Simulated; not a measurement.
Input:

Input:
```yaml
crystal:
  periodic: [false, false, false]
  atoms:
    - {symbol: Re, position_ang: [0.00000000, 0.00000000, 0.00000000]}
    - {symbol: F, position_ang: [-0.00000000, -0.00000000, -1.85693172]}
    - {symbol: F, position_ang: [0.00000000, 0.00000000, 1.85693172]}
basis:
  gaussian:
    orbitals: def2-TZVPD
hamiltonian:
  xc: {name: CAM-B3LYP}
magnetization: {spin_polarized: true, initial_magnetization: 3}
output: {forces: true}
```

Problem. Predict the final energy.

Solution. -277.96704 Eh (CAM-B3LYP/def2-TZVPD). The basis has 123 functions.

The spin state was set by rule; other spins were not relaxed.
